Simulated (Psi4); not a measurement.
Here is a job for Psi4 on trimethylamine in a triplet state. This is an excited state: the molecule's ground state is a closed-shell singlet.
```
memory 2 GB

molecule mol {
0 3
C    -0.357600    1.300200    0.294800
N    -0.136800   -0.123200    0.438700
C     1.266800   -0.452700    0.309200
C    -0.942000   -0.877000   -0.498700
H    -0.066700    1.678000   -0.698900
H     0.221400    1.828800    1.050400
H    -1.413400    1.514700    0.452500
H     1.673700   -0.200100   -0.683500
H     1.399100   -1.520300    0.477400
H     1.831600    0.091100    1.064700
H    -0.692900   -0.654800   -1.549100
H    -0.790500   -1.941000   -0.323500
H    -1.992700   -0.643600   -0.334100
}

set {
  basis pcseg-1
  reference uhf
}

energy('scf')
print_variables()
```

Q: Predict the nuclear repulsion energy from HF/pcseg-1 in Psi4.

A: 139.2079 Eh

Q: Give the number of basis functions at the level HF/pcseg-1.

A: 101

Q: What total energy does HF/pcseg-1 give?

A: -172.9943 Eh

Q: Predict the <S^2> from HF/pcseg-1.

A: 2.014

Q: What dipole moment does HF/pcseg-1 give?

A: 1.62 D

These values belong to the state on which the SCF converged, which isn't shown to be the lowest triplet. The low triplets of saturated amines are Rydberg states, and pcseg-1 has no diffuse functions to describe them, so the energy and above all the dipole moment hold for this basis only.
